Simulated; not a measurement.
Reactions of `C#[C][AlH2]`.

Program: an electronic-structure code. Geometries: PBE0-D4/def2-TZVP. ΔE: electronic, gas phase. CCSD(T)/CBS is the MP2 limit (def2-TZVPP, def2-QZVPP) plus CCSD(T) − MP2 in def2-TZVPP, frozen cores. This one scheme is used for every species, atoms too. DFT in def2-TZVPP. No spin–orbit coupling; open shells (•) take unrestricted orbitals. Spin–orbit coupling would lower the free atoms: a little for Al, C. Elements past krypton have def2 core potentials. For Sn outer-core shells are correlated without core-valence functions, so the limit isn't a true one: a few kJ/mol of doubt a bond, and 10 to 20 or more in all where bonds break to atoms. One conformer a species, not always the lowest.

```tsv
reaction	LDA (SPW92) (kcal/mol)	HF/CBS(def2) (kcal/mol)	ωB97X-V (kcal/mol)	CCSD(T)/CBS(def2) (kcal/mol)
`C#[C][AlH2]` + H–F → `[F][AlH2]` + `C#C`	-29.3	-32.5	-30.7	-29.7
`C#[C][AlH2]` + `[CH3][AlH][OH]` → `C#C[O][AlH][CH3]` + `[AlH3]`	26.7	32.5	31.6	36.1
`C#[C][AlH2]` + `[SiH3]N[SiH3]` → `[AlH2][N]([SiH3])[SiH3]` + `C#C`	-11.7	-7.0	-10.0	-10.8
`C#[C][AlH2]` + `CC(O)O` → `CC(O)[O][AlH2]` + `C#C`	-17.5	-16.7	-17.2	-17.0
`C#[C][AlH2]` + `C=N` → `C=[N][AlH2]` + `C#C`	-7.7	-3.4	-4.2	-3.7
`C#[C][AlH2]` → Al• + 2 C• + 3 H•	582.1	386.5	518.5	520.0
`C#[C][AlH2]` + `OC(F)F` → `O[C](F)(F)[AlH2]` + `C#C`	20.0	26.6	21.6	22.5
`C#[C][AlH2]` + CH₃OH → `C[O][AlH2]` + `C#C`	-18.8	-18.2	-18.1	-17.7
`C#[C][AlH2]` + `[NH2][SnH3]` → `C#C[NH][SnH3]` + `[AlH3]`	18.0	24.7	23.3	26.9
```

Largest T1 diagnostic: 0.018, for Al•.

Wall-clock times of runs on species here (2 to 12 atoms): PBE0-D4/def2-TZVPP single point (19 runs), 0.15 to 4.3 s each; PBE0-D4/def2-TZVP vibrational analysis (19 runs), 1.2 s to 3.7 min each. They ran on 2 to 4 threads of various AMD EPYC, Arm Neoverse and Intel Xeon processors (where recorded). Some hosts were shared, and the program was a development build.
